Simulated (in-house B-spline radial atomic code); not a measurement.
The numbers below are computed, except where a source is named.
## C6 from the polarisability at imaginary frequency: Ac³⁺

RPBE linear response of the closed shell [Xe] 4f14 5d10 6s2 6p6, from a B-spline radial code for spherical atoms; scalar-relativistic (spin-free one-electron X2C), finite nucleus, no spin-orbit coupling; shells from n = 4 respond.

The dispersion coefficient of two like species is C6 = (3/π) ∫ α(iu)² du from 0 to ∞.

```tsv
u (hartree)	α(iu) (bohr³)
0	10.03
0.24	9.429
0.56	7.525
0.96	5.254
1.6	3.133
2.4	1.925
3.6	1.135
5.6	0.6059
8	0.3523
12	0.1867
20	0.08365
40	0.02758
```

(1) Fit one oscillator, α(iu) = α(0)/(1 + u²/ω²), through u = 0.56 and estimate C6.

(2) How does that compare with the full integral?

## Answers

(1) From α(0)/α(iu) − 1 = 10.03/7.525 − 1 = 0.3329, ω = u/√0.3329 = 0.9706 hartree (26.4 eV). London's formula gives C6 = (3/4) α(0)² ω = 0.75 × 10.03² × 0.9706 = 73.23 hartree·bohr⁶, and the oscillator holds f = α(0) ω² = 9.45 electrons, of a sum of oscillator strengths of 65.8.

(2) The program's quadrature over all excitations gives C6 = 79.7, so the single oscillator is off by -8.1 %. At the last point the fit gives α = 0.0059 against 0.0276: higher excitations, and deeper shells where there are any, keep the true curve higher at large u.

Time and hardware: the calculation behind this took 5.6 s on one thread of Intel Xeon Platinum 8488C (Sapphire Rapids). The host was shared with other jobs, which can slow a run.
